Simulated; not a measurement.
Born–Oppenheimer molecular dynamics of BFH$_{8}$N$_{2}$O$_{2}$ (14 atoms, charge 0, multiplicity 1). It starts from a rough guess of a transition structure, not a stationary point.

All numbers below come from an electronic-structure code, UKS PBE-D4/STO-3G.

```yaml
ensemble: NVE (velocity Verlet)
time_step: 0.5 fs
steps_asked: 150
starting_velocities_drawn_for: 100 K
seed: 481165
```

Frames 5 fs apart, positions in Å.

Velocities at 15.0 fs (Å/ps):

```
B 9.63 2.40 -2.54
F -3.81 3.28 4.68
O 1.56 0.93 1.97
O 0.19 -0.24 -0.07
H 12.98 -9.60 1.67
N 2.99 -3.99 -4.85
H 12.27 12.51 0.39
N -6.68 0.94 -0.73
H 16.02 24.10 22.32
H -18.91 -4.45 -10.68
H 17.40 -18.94 -4.40
H 6.83 -28.90 -10.79
H -22.66 -24.98 5.62
H -31.77 -5.79 -17.67
```

```xyz
14
Properties=species:S:1:pos:R:3 time_fs=15.0 energy_less_start_eV=-0.374 T=338
B -0.785 -0.631 -0.248
F 0.505 -1.131 -0.555
O -1.641 -0.154 -1.450
O -1.677 -1.633 0.548
H 0.689 1.067 0.446
N -0.481 0.793 0.567
H 1.442 -0.266 -0.417
N 1.888 0.695 0.003
H -1.923 -1.161 -1.764
H -0.899 -1.957 1.272
H -0.803 0.739 1.644
H -1.027 1.618 0.091
H 2.305 1.302 -0.818
H 2.714 0.442 0.682
14
Properties=species:S:1:pos:R:3 time_fs=20.0 energy_less_start_eV=-0.544 T=444
B -0.789 -0.616 -0.262
F 0.492 -1.124 -0.536
O -1.619 -0.154 -1.427
O -1.658 -1.622 0.541
H 0.723 0.959 0.458
N -0.467 0.774 0.551
H 1.438 -0.239 -0.402
N 1.862 0.704 -0.003
H -1.913 -1.069 -1.724
H -1.042 -2.010 1.217
H -0.729 0.691 1.506
H -1.053 1.475 0.082
H 2.242 1.213 -0.804
H 2.625 0.434 0.630
14
Properties=species:S:1:pos:R:3 time_fs=25.0 energy_less_start_eV=-0.769 T=591
B -0.869 -0.611 -0.259
F 0.493 -1.138 -0.528
O -1.578 -0.159 -1.389
O -1.626 -1.588 0.512
H 0.698 0.972 0.422
N -0.459 0.751 0.531
H 1.338 -0.300 -0.386
N 1.855 0.711 -0.011
H -2.012 -1.039 -1.793
H -1.038 -2.113 1.260
H -0.811 0.685 1.595
H -1.151 1.472 0.111
H 2.280 1.263 -0.843
H 2.680 0.477 0.645
14
Properties=species:S:1:pos:R:3 time_fs=30.0 energy_less_start_eV=-0.692 T=538
B -0.942 -0.631 -0.225
F 0.496 -1.169 -0.527
O -1.545 -0.166 -1.368
O -1.597 -1.560 0.488
H 0.776 1.111 0.374
N -0.500 0.743 0.538
H 1.335 -0.275 -0.357
N 1.875 0.714 -0.027
H -2.111 -0.885 -1.838
H -1.019 -2.055 1.127
H -0.808 0.690 1.502
H -1.131 1.497 0.179
H 2.278 1.293 -0.799
H 2.682 0.581 0.634
14
Properties=species:S:1:pos:R:3 time_fs=35.0 energy_less_start_eV=-0.756 T=580
B -0.938 -0.631 -0.205
F 0.500 -1.205 -0.529
O -1.532 -0.153 -1.379
O -1.606 -1.565 0.486
H 0.757 1.042 0.385
N -0.543 0.761 0.548
H 1.308 -0.362 -0.380
N 1.905 0.729 -0.043
H -2.164 -0.815 -1.809
H -0.880 -2.032 1.084
H -0.808 0.674 1.631
H -1.146 1.569 0.174
H 2.274 1.327 -0.846
H 2.672 0.657 0.691
14
Properties=species:S:1:pos:R:3 time_fs=40.0 energy_less_start_eV=-0.903 T=674
B -0.887 -0.590 -0.229
F 0.503 -1.238 -0.529
O -1.525 -0.122 -1.412
O -1.636 -1.614 0.518
H 0.708 0.910 0.368
N -0.576 0.792 0.583
H 1.420 -0.337 -0.386
N 1.917 0.734 -0.059
H -2.220 -0.883 -1.713
H -0.822 -2.018 1.038
H -0.773 0.718 1.584
H -1.162 1.567 0.192
H 2.263 1.330 -0.869
H 2.646 0.732 0.717
14
Properties=species:S:1:pos:R:3 time_fs=45.0 energy_less_start_eV=-0.695 T=540
B -0.844 -0.571 -0.260
F 0.507 -1.258 -0.525
O -1.530 -0.093 -1.455
O -1.654 -1.657 0.551
H 0.620 1.011 0.346
N -0.576 0.819 0.609
H 1.570 -0.321 -0.389
N 1.903 0.726 -0.070
H -2.132 -0.867 -1.577
H -0.861 -2.096 1.053
H -0.809 0.770 1.679
H -1.198 1.589 0.209
H 2.248 1.314 -0.859
H 2.635 0.759 0.671
14
Properties=species:S:1:pos:R:3 time_fs=50.0 energy_less_start_eV=-0.516 T=427
B -0.821 -0.606 -0.271
F 0.509 -1.257 -0.515
O -1.526 -0.066 -1.487
O -1.653 -1.669 0.563
H 0.579 1.129 0.404
N -0.557 0.846 0.632
H 1.526 -0.346 -0.377
N 1.868 0.719 -0.077
H -2.175 -0.951 -1.560
H -0.901 -2.233 1.083
H -0.810 0.797 1.654
H -1.219 1.569 0.238
H 2.258 1.291 -0.921
H 2.680 0.727 0.649
14
Properties=species:S:1:pos:R:3 time_fs=55.0 energy_less_start_eV=-0.809 T=614
B -0.823 -0.673 -0.260
F 0.505 -1.242 -0.504
O -1.521 -0.073 -1.494
O -1.633 -1.653 0.554
H 0.663 1.083 0.449
N -0.533 0.869 0.643
H 1.351 -0.276 -0.333
N 1.836 0.725 -0.080
H -2.157 -0.795 -1.681
H -0.965 -2.254 1.010
H -0.783 0.778 1.683
H -1.236 1.553 0.235
H 2.218 1.165 -0.923
H 2.642 0.638 0.553
14
Properties=species:S:1:pos:R:3 time_fs=60.0 energy_less_start_eV=-0.587 T=474
B -0.864 -0.729 -0.249
F 0.498 -1.223 -0.491
O -1.492 -0.093 -1.467
O -1.610 -1.611 0.525
H 0.659 1.075 0.418
N -0.507 0.869 0.647
H 1.268 -0.245 -0.327
N 1.801 0.734 -0.076
H -2.278 -0.754 -1.883
H -0.904 -2.318 0.945
H -0.762 0.750 1.686
H -1.204 1.550 0.234
H 2.172 1.108 -1.045
H 2.683 0.482 0.533
14
Properties=species:S:1:pos:R:3 time_fs=65.0 energy_less_start_eV=-0.429 T=372
B -0.908 -0.729 -0.274
F 0.483 -1.208 -0.480
O -1.464 -0.128 -1.430
O -1.594 -1.591 0.508
H 0.580 1.169 0.428
N -0.494 0.843 0.644
H 1.324 -0.252 -0.352
N 1.790 0.740 -0.081
H -2.155 -0.629 -1.866
H -0.951 -2.243 0.824
H -0.736 0.768 1.657
H -1.153 1.573 0.256
H 2.110 1.075 -0.982
H 2.619 0.432 0.423
14
Properties=species:S:1:pos:R:3 time_fs=70.0 energy_less_start_eV=-0.383 T=344
B -0.903 -0.680 -0.318
F 0.461 -1.203 -0.472
O -1.427 -0.142 -1.396
O -1.612 -1.588 0.509
H 0.626 1.107 0.470
N -0.509 0.811 0.632
H 1.291 -0.245 -0.365
N 1.789 0.742 -0.091
H -2.198 -0.743 -1.848
H -0.851 -2.325 0.813
H -0.703 0.803 1.721
H -1.139 1.608 0.292
H 2.169 1.186 -1.043
H 2.741 0.469 0.419
```

Of the whole run (75 fs, mean temperature of the second half 463 K): The conserved energy stayed within 1 meV per atom of its start (net change -0.48 meV per atom), so the integration is sound. The system heated up, since it started high on the potential surface and ran downhill. A run of 0.075 ps of so small a system gives no equilibrium averages. The orbitals stay closed-shell, which can raise the energy where a bond breaks towards radicals; this wasn't checked here. Limits of this set-up: minimal basis.

Time of the run: 10 min on 1 CPU thread of a shared host.
